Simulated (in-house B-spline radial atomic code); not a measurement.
LC-wPBE excitations of Pa5+

Method: LC-wPBE. Computed with an all-electron radial atomic-structure program (B-spline basis): linear response of the closed shell [Xe] 4f14 5d10 6s2 6p6 with the functional's adiabatic kernel; scalar-relativistic (spin-free one-electron X2C), finite nucleus, no spin-orbit coupling, no double excitations, S, P, D and F terms only; shells from n = 4 respond. Only terms of natural parity with L up to 3 were computed.

Spin-orbit coupling is strong here, so these LS terms don't match observed levels.

Command:
```bash
python run_td.py task.json out
```
Settings (radii: box in bohr, nucleus in fm):
```
Z                        91
electrons                86
configuration            [Xe] 4f14 5d10 6s2 6p6
hamiltonian              x2c
method                   lc_wpbe
box_radius               16.35
rms_radius               5.69952
intervals                70
```

Run time, properties included: 9.7 s on 1 thread of Arm Neoverse N1, with other jobs on the host.

The lowest states, in the order of their Tamm-Dancoff energies; the method's threshold (minus the highest occupied level) is 74.90 eV. Labels give the largest channel, * marks a mixed state, and oscillator strengths are full-response dipole values. Semilocal kernels can invert the small singlet-triplet splittings of Rydberg terms. Energies in eV:

| state | full response | Tamm-Dancoff | oscillator strength |
| --- | --- | --- | --- |
| 6p → 5f 3D | 16.303 | 16.373 | - |
| 6p → 5f 1D | ? | ? | - |
| 6p → 6d 3P | 25.476 | 25.552 | - |
| 6p → 6d 3F | 25.785 | 25.893 | - |
| 6p → 6d 1F | 27.410 | 27.438 | - |
| 6p → 7s 3P | ? | ? | - |

Question: Where does 6p → 5f 1D lie?

Answer: At 19.521 eV in full response, 19.756 eV in Tamm-Dancoff.

Question: Where does 6p → 7s 3P lie?

Answer: At 31.54 eV in full response, 31.56 eV in Tamm-Dancoff.

Question: How large is the singlet-triplet splitting of 6p → 5f (D terms) in Tamm-Dancoff?

Answer: 3.38 eV, from the unrounded values.

Question: What polarisabilities and dispersion coefficient does the method give?

Answer: Dipole 6.045 bohr³, quadrupole 20.41 bohr⁵, C6 39.31 hartree·bohr⁶ for two such species.
